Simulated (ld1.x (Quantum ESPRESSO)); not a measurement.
americium (Am): ultrasoft pseudisation with PBEsol, fully relativistic reference atom.

- Element: Am (Z = 95)
- Generator: ld1.x (Quantum ESPRESSO) 7.5
- Type: ultrasoft
- Functional: PBEsol
- Relativity: fully relativistic
- Frozen core: [Xe] 4f14 5d10 5f7
- Valence charge: 10
- Reference configuration: 6s2 6p6 6d0 7s2 7p0
- Partial waves: 6s (bound): rcut 1.75, rcutus 1.85 bohr; 7s (bound): rcut 1.75, rcutus 1.85 bohr; 6p (bound): rcut 2.30, rcutus 2.90 bohr; 7p (bound, empty): rcut 2.30, rcutus 2.90 bohr; 6d (bound, empty): rcut 3.10, rcutus 3.90 bohr; 6d channel at 0.6 Ry: rcut 3.10, rcutus 3.90 bohr
- Local potential: all-electron potential smoothed inside 3.05 bohr (lloc = -2)
- Core correction: none
- Augmentation charge: built from norm-conserving waves at rcut, not smoothed further

Open shells are filled in proportion to 2j + 1 (rel_dist='average').

All-electron outer shells of the reference configuration (PBEsol, scalar-relativistic, ld1.x):

```tsv
shell	level (eV)	outermost node (bohr)	outermost maximum (bohr)
5d	-111.12	0.41	0.75
6s	-50.89	0.73	1.26
6p	-22.90	0.83	1.52
7s	-3.91	1.66	3.43
5f	-2.56	0.41	0.96
6d	-1.20	1.01	2.45
7p	-0.91	2.15	5.06
```

Q: Does the generator finish with these settings?

A: Yes, a potential is produced.

Q: Is the overlap operator S = 1 + Σ q|β⟩⟨β| positive definite (Bessel basis up to 400 Ry)?

A: Barely: its lowest eigenvalue is 0.001 (p3/2 channel).

Its largest configuration-test error is +675 meV (6s2 6p6 6d0 7s1 7p0). Test run stopped at test 2 of 7 (negative rho).

An occupied level of the Bessel-basis test differs from the generator's by 1.52 Ry, so cutoffs and ghosts were not judged. The potential misses its own reference levels by up to 1.7 eV, so it is not fit for use.

The calculation behind this needed 3.4 s on one thread (processor not recorded).
